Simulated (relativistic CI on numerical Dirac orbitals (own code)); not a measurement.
# Calculated levels, Hs44+

Calculated at this level of theory: Dirac-Coulomb-Breit CI, orbitals from a KLI potential per configuration, model QED, unscaled Slater integrals (own radial code, finite nucleus).

CI space (outside the closed core [Kr] 4d10): 4f14 5s2 5p2, 4f14 5s 5p3, 4f14 5s2 5p 5d, 4f14 5p4, 4f14 5s2 5d2, 4f14 5s2 5p 5f, 4f14 5s 5p2 5d, 4f14 5s2 5p 5g, 4f14 5s2 5f2, 4f14 5s 5p2 5f, 4f14 5p2 5d2, 4f12 5s2 5p4, 4f14 5s2 5d 5f, 4f14 5s 5p2 5g, 4f14 5p3 5d, 4f14 5s 5p 5d2, 4f14 5s2 5p 6s, 4f13 5s2 5p3, 4f14 5s2 5g2, 4f13 5s 5p4, 4f14 5s2 5d 6s, 4f14 5p2 5f2, 4f14 5s2 5d 5g, 4f14 5s2 5p 6p, 4f14 5p3 5f, 4f14 5s 5p 5d 5f, 4f14 5s2 5f 6s, 4f14 5p3 6s, 4f14 5s 5p 5d 6s, 4f13 5s 5p3 5d, 4f13 5s2 5p 5d2, 4f14 5p2 5g2, 4f14 5s 5p2 6s, 4f14 5s2 5p 6d, 4f13 5s2 5p2 5d, 4f14 5s2 5f 5g. Levels of other configurations are missing.

The lowest level is 4f14 5s2 5p2 3P_0, with 68 % of that term; Hund's rules for 4f14 5s2 5p2 give 3P with J = 0, in agreement.

```csv
No.,Configuration,Term,J,E (eV),%,Lifetime (s),jj configuration (%)
1,4f14 5s2 5p2,3P,0,0.000,68,,5p1/2^2 (100)
2,4f14 5s2 5p2,3P,1,206.267,100,2.06e-08,5p1/2 5p3/2 (100)
3,4f14 5s2 5p2,1D,2,209.687,65,6.57e-08,5p1/2 5p3/2 (100)
4,4f14 5s 5p3,3P°,2,309.437,48,2.08e-11,5s 5p3/2 (98)
5,4f14 5s 5p3,3D°,1,321.829,31,4.74e-13,5s 5p3/2 (96)
6,4f14 5s2 5p 5d,3F°,2,362.990,75,1.97e-11,5p1/2 5d3/2 (99)
7,4f14 5s2 5p 5d,3D°,1,377.662,50,1.42e-13,5p1/2 5d3/2 (96)
8,4f14 5s2 5p 5d,3P°,2,407.425,47,1.08e-12,5p1/2 5d5/2 (98)
9,4f14 5s2 5p 5d,3F°,3,407.959,49,1.39e-12,5p1/2 5d5/2 (99)
10,4f14 5s2 5p2,3P,2,418.750,65,2.82e-09,5p3/2^2 (99)
11,4f14 5s2 5p2,1S,0,426.517,67,2.66e-09,5p3/2^2 (99)
12,4f14 5s 5p2 5d,3D,1,467.005,46,8.20e-12,5s 5p1/2^2 5d3/2 (99)
13,4f14 5s 5p2 5d,3D,2,470.205,30,8.05e-12,5s 5p1/2^2 5d3/2 (98)
14,4f14 5s 5p2 5d,3D,3,509.394,37,1.33e-12,5s 5p1/2^2 5d5/2 (98)
15,4f14 5s 5p3,3D°,2,511.085,50,1.19e-12,5s 5p1/2 5p3/2^2 (98)
16,4f14 5s 5p2 5d,3F,2,515.510,27,1.28e-12,5s 5p1/2^2 5d5/2 (98)
17,4f14 5s 5p3,3D°,3,519.285,98,1.41e-12,5s 5p1/2 5p3/2^2 (98)
18,4f14 5s 5p3,3P°,0,523.719,97,6.94e-13,5s 5p1/2 5p3/2^2 (97)
19,4f14 5s 5p3,3P°,1,530.990,37,3.68e-13,5s 5p1/2 5p3/2^2 (97)
20,4f14 5s 5p3,1D°,2,531.764,73,2.77e-13,5s 5p1/2 5p3/2^2 (95)
21,4f14 5s 5p3,3S°,1,532.702,31,2.50e-13,5s 5p1/2 5p3/2^2 (99)
22,4f14 5s2 5p 5d,3D°,2,581.714,50,1.68e-13,5p3/2 5d3/2 (94)
23,4f14 5s2 5p 5d,3P°,0,583.387,97,2.02e-13,5p3/2 5d3/2 (97)
24,4f14 5s2 5p 5d,3F°,3,583.622,49,2.21e-13,5p3/2 5d3/2 (97)
25,4f14 5s2 5p 5d,3P°,1,583.718,56,1.95e-13,5p3/2 5d3/2 (97)
26,4f14 5s2 5p 5f,3G,3,596.454,72,8.87e-13,5p1/2 5f5/2 (98)
27,4f14 5s2 5p 5f,3F,2,601.855,45,8.76e-13,5p1/2 5f5/2 (98)
28,4f14 5s2 5p 5d,3F°,4,609.766,99,5.74e-09,5p3/2 5d5/2 (99)
29,4f14 5s2 5p 5f,3D,3,610.223,52,1.02e-12,5p1/2 5f7/2 (98)
30,4f14 5s2 5p 5f,3G,4,610.279,42,1.25e-12,5p1/2 5f7/2 (98)
31,4f14 5s2 5p 5d,3P°,2,614.901,44,1.79e-12,5p3/2 5d5/2 (98)
32,4f14 5s2 5p 5d,3D°,3,625.425,62,5.80e-13,5p3/2 5d5/2 (96)
33,4f14 5s2 5p 5d,1P°,1,627.702,63,9.27e-13,5p3/2 5d5/2 (98)
34,4f13 5s2 5p3,3G,5,628.882,53,6.46e-04,4f7/2^7 5p3/2 (100)
35,4f13 5s2 5p3,3D,2,629.678,31,7.00e-10,4f7/2^7 5p3/2 (99)
36,4f13 5s2 5p3,3F,3,631.137,35,1.84e-09,4f7/2^7 5p3/2 (100)
37,4f13 5s2 5p3,3F,4,632.971,50,4.82e-09,4f7/2^7 5p3/2 (100)
38,4f14 5p4,3P,2,634.468,61,3.20e-13,5p3/2^2 (91)
39,4f14 5p4,1S,0,641.403,59,3.48e-13,5p3/2^2 (91)
40,4f13 5s2 5p3,3D,1,657.910,60,2.49e-10,4f5/2^5 4f7/2^8 5p3/2 (99)
41,4f13 5s2 5p3,3G,4,660.377,27,2.17e-09,4f5/2^5 4f7/2^8 5p3/2 (99)
42,4f13 5s2 5p3,3F,2,661.739,46,9.53e-11,4f5/2^5 4f7/2^8 5p3/2 (98)
43,4f13 5s2 5p3,3F,3,663.129,32,2.32e-10,4f5/2^5 4f7/2^8 5p3/2 (96)
44,4f14 5s 5p2 5d,5D,0,664.514,82,4.72e-12,5s 5p1/2 5p3/2 5d3/2 (97)
45,4f14 5s 5p2 5d,5D,1,665.060,51,6.75e-12,5s 5p1/2 5p3/2 5d3/2 (99)
46,4f14 5s 5p2 5d,5F,2,665.360,43,1.58e-12,5s 5p1/2 5p3/2 5d3/2 (95)
47,4f14 5s 5p2 5d,5F,3,668.211,42,4.33e-12,5s 5p1/2 5p3/2 5d3/2 (94)
48,4f14 5s 5p2 5d,3G,4,675.474,31,1.22e-11,5s 5p1/2 5p3/2 5d3/2 (94)
49,4f14 5s 5p2 5d,3F,2,681.371,63,3.41e-13,5s 5p1/2 5p3/2 5d3/2 (95)
50,4f14 5s 5p2 5d,3D,3,683.124,31,2.06e-13,5s 5p1/2 5p3/2 5d3/2 (95)
51,4f14 5s 5p2 5d,3P,1,683.954,21,2.15e-13,5s 5p1/2 5p3/2 5d3/2 (98)
52,4f14 5s 5p2 5d,3D,2,684.641,31,1.83e-13,5s 5p1/2 5p3/2 5d3/2 (95)
53,4f14 5s 5p2 5d,3D,1,686.226,39,2.39e-13,5s 5p1/2 5p3/2 5d3/2 (98)
54,4f14 5s 5p2 5d,3G,3,686.748,38,2.41e-13,5s 5p1/2 5p3/2 5d3/2 (96)
55,4f14 5s 5p2 5d,3D,1,695.741,43,1.23e-13,5s 5p1/2 5p3/2 5d3/2 (94)
56,4f14 5s 5p2 5d,3P,0,698.887,76,1.32e-13,5s 5p1/2 5p3/2 5d3/2 (90)
57,4f14 5s 5p2 5d,3F,2,698.910,33,1.11e-13,5s 5p1/2 5p3/2 5d3/2 (92)
58,4f14 5s 5p2 5d,5D,4,699.250,47,3.88e-11,5s 5p1/2 5p3/2 5d5/2 (99)
59,4f14 5s 5p2 5f,3F°,2,702.376,44,6.58e-13,5s 5p1/2^2 5f5/2 (99)
60,4f14 5s 5p2 5f,3F°,3,702.849,29,8.33e-13,5s 5p1/2^2 5f5/2 (96)
61,4f14 5s2 5p 6s,3P°,0,706.549,100,1.45e-13,5p1/2 6s (100)
62,4f14 5s2 5p 6s,3P°,1,707.405,67,1.21e-13,5p1/2 6s (100)
63,4f14 5s 5p2 5d,3G,5,708.403,62,3.61e-11,5s 5p1/2 5p3/2 5d5/2 (99)
64,4f14 5s 5p2 5d,3P,2,708.743,35,9.63e-13,5s 5p1/2 5p3/2 5d5/2 (98)
65,4f14 5s 5p2 5f,3F°,4,713.265,38,1.18e-12,5s 5p1/2^2 5f7/2 (98)
66,4f14 5s 5p2 5d,3F,3,713.923,43,8.89e-13,5s 5p1/2 5p3/2 5d5/2 (96)
67,4f14 5s 5p2 5f,3G°,3,716.917,25,1.08e-12,5s 5p1/2^2 5f7/2 (96)
68,4f14 5s 5p2 5d,3D,3,717.764,59,6.63e-13,5s 5p1/2 5p3/2 5d5/2 (97)
69,4f14 5s 5p2 5d,3P,1,717.816,37,8.79e-13,5s 5p1/2 5p3/2 5d5/2 (92)
70,4f14 5s 5p2 5d,1G,4,719.082,44,9.76e-13,5s 5p1/2 5p3/2 5d5/2 (95)
```

Energies count from the lowest computed level; ° marks odd parity; lifetimes are radiative, by E1, M1, E2, M2, E3 decay to levels of this space only. Filled j subshells are mostly left out of the jj labels.

The mean weight of the leading LS term, summed over parents, in these 70 levels is 52 %, and that of the leading jj configuration (from the same eigenvectors) 97 %, so jj coupling describes them better and the LS labels are nominal.

At this charge energies of transitions that change n are usually good to better than 1 %, and those within a shell (Δn = 0) to a few per cent.

LS names give the leading component of a level, which can be under half, so a name can repeat, a term be missing and a line seem to break the LS rules.

Run time: the calculation behind this took 13 s of wall time on one thread (processor not recorded).
